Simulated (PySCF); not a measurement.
Species: chlorodimethylsilane, C2H7ClSi.
SMILES with atom numbers: `[CH3:1][SiH:2]([CH3:3])[Cl:4]` (hydrogens: H5, H6, H7 on C1; H8 on Si2; H9, H10, H11 on C3)

Level of theory: TDDFT CAM-B3LYP/def2-SVPD, vertical, gas phase, core orbitals frozen in the response in PySCF 2.14.0, density-fitted response routines. Geometry: PBE0-D3(BJ)/def2-SVP; no solvent, vibrations or thermal averaging.

Orbital energies (eV): HOMO-3 -11.35, HOMO-2 -11.22, HOMO-1 -9.97, HOMO -9.93, LUMO 1.12, LUMO+1 1.57, LUMO+2 1.75.

Lowest singlets, with some entries withheld (?).

```tsv
state	E (eV)	f	main configurations (H = HOMO, L = LUMO)
S1	7.96	0.022	H-1→L+1 (92%)
S2	7.97	0.012	H→L+1 (91%)
S3	8.23	0.100	H→L (90%)
S4	8.35	0.034	H-1→L (86%)
S5	8.75	0.043	H-1→L+2 (81%), H-1→L+8 (9%)
S6	?	0.028	H→L+2 (85%)
S7	?	0.026	H→L+3 (64%), H-2→L+1 (12%), H-2→L (8%)
S8	?	0.119	H-1→L+3 (68%), H-3→L+1 (10%)
S9	?	0.0003	H-2→L+1 (56%), H→L+5 (11%), H-2→L (10%)
S10	?	0.0015	H-2→L (38%), H→L+4 (19%), H→L+3 (19%)
```

Task: What stands in place of each question mark?

Result: 
- S6: E = 8.83 eV
- S7: E = 9.07 eV
- S8: E = 9.10 eV
- S9: E = 9.28 eV
- S10: E = 9.39 eV

Task: What is the mean static polarisability from the same response equations?

Result: 65.3 au (9.67 Å³), with principal values 58.9, 66.6 and 70.3 au.

Task: What is the vertical ionisation energy by ΔSCF at this level?

Result: 10.84 eV; −ε(HOMO) is 9.93 eV.

Task: How far apart are S7 and S9, in eV and cm⁻¹?

Result: 9.281 − 9.067 = 0.214 eV, or about 1730 cm⁻¹.

The TDDFT CAM-B3LYP/def2-SVPD run behind this (11 atoms in its input) took 41 s on one thread of Intel Xeon Platinum 8375C, with a peak memory of 0.66 GiB. The host was shared with other jobs.
